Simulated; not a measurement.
The actinium ion Ac3+, 86 electrons, occupied as [Rn]. Calculated with a radial shooting solver on a logarithmic mesh with Libxc functionals: Dirac Kohn-Sham, PBE, spin-unpolarised, spherical densities, finite nucleus; Fermi nuclear charge, rms radius 5.6697 fm.

Unscreened Slater integrals over Kohn-Sham orbitals (cm^-1). Large and small components are both included.

| integral | value |
|---|---|
| F0(6p3/2,6p3/2) | 99505 |
| F2(6p3/2,6p3/2) | 54764 |
| F0(6p3/2,6p1/2) | 104610 |
| G2(6p3/2,6p1/2) | 54960 |
| F0(6p3/2,6s1/2) | 109070 |
| G1(6p3/2,6s1/2) | 65815 |
| F0(6p3/2,5d5/2) | 121170 |
| F2(6p3/2,5d5/2) | 40187 |
| G1(6p3/2,5d5/2) | 12132 |
| G3(6p3/2,5d5/2) | 11548 |
| F0(6p1/2,6p1/2) | 111040 |
| F0(6p1/2,6s1/2) | 116790 |
| G1(6p1/2,6s1/2) | 80112 |
| F0(6p1/2,5d5/2) | 133040 |
| G3(6p1/2,5d5/2) | 17366 |
| F0(6s1/2,6s1/2) | 123870 |
| F0(6s1/2,5d5/2) | 145220 |
| G2(6s1/2,5d5/2) | 27351 |
| F0(5d5/2,5d5/2) | 202720 |
| F2(5d5/2,5d5/2) | 107440 |
| F4(5d5/2,5d5/2) | 72946 |

Timing: the calculation behind this took 0.2 s (wall time) on one thread (processor not recorded).
